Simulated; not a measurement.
Ba3+, configuration [Kr] 4d9 5s2 5p6 (not the ground configuration). All-electron calculation, scalar-relativistic Kohn-Sham, SCAN, spin-unpolarised, spherical densities, finite nucleus; meta-GGA in the generalised Kohn-Sham scheme; Fermi nuclear charge, rms radius 4.8378 fm. Program: a radial shooting solver on a logarithmic mesh with Libxc functionals.

Unscreened Slater integrals over Kohn-Sham orbitals (cm^-1).

F0(5p,5p): 110760
F2(5p,5p): 60229
F0(5p,5s): 117100
G1(5p,5s): 79257
F0(5p,4d): 137330
F2(5p,4d): 40637
G1(5p,4d): 11849
G3(5p,4d): 11512
F0(5p,4p): 139100
F2(5p,4p): 36864
G0(5p,4p): 7277.1
G2(5p,4p): 9468.0
F0(5s,5s): 125100
F0(5s,4d): 152240
G2(5s,4d): 17402
F0(5s,4p): 154540
G1(5s,4p): 11707
F0(4d,4d): 250930
F2(4d,4d): 127980
F4(4d,4d): 85604
F0(4d,4p): 263150
F2(4d,4p): 135190
G1(4d,4p): 171950
G3(4d,4p): 107470
F0(4p,4p): 277560
F2(4p,4p): 146130

Derived for the open shells (J is the average intra-shell exchange parameter used in DFT+U). 4d: Racah B = F2/49 - 5 F4/441 = 1641 cm^-1, C = 35 F4/441 = 6794 cm^-1, C/B = 4.14, F4/F2 = 0.669, J = (F2 + F4)/14 = 15260 cm^-1.

The run behind this took 0.15 s (wall time) on one thread (processor not recorded).
